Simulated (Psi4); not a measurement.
C4H3O (SMILES [c]1ccoc1), doublet (typed; the unrestricted solution is spin-contaminated), geometry from GFN2-xTB.

Input for Psi4:
```
memory 2 GB

molecule mol {
0 2
  O     0.003210    0.037124    1.100777
  C    -0.004705    1.132784    0.306132
  C     0.006077   -1.038904    0.290733
  C    -0.006685    0.732466   -0.983357
  C     0.000199   -0.672687   -1.022982
  H    -0.008057    2.094604    0.774367
  H     0.012330   -2.003975    0.757835
  H     0.000727   -1.309578   -1.881567
}

set basis cc-pvdz
set reference uhf
set freeze_core true

energy('mp2')
print_variables()
```

**Question.** What does this run give for the MP2 correlation energy, SCF-reference <S^2>, nuclear repulsion energy?

**Answer.** 
```yaml
MP2 correlation energy: -0.6498 Eh
SCF-reference <S^2>: 1.061
nuclear_repulsion_energy: 153.5176 Eh
```

These values belong to the state on which the SCF converged, which isn't shown to be the lowest.
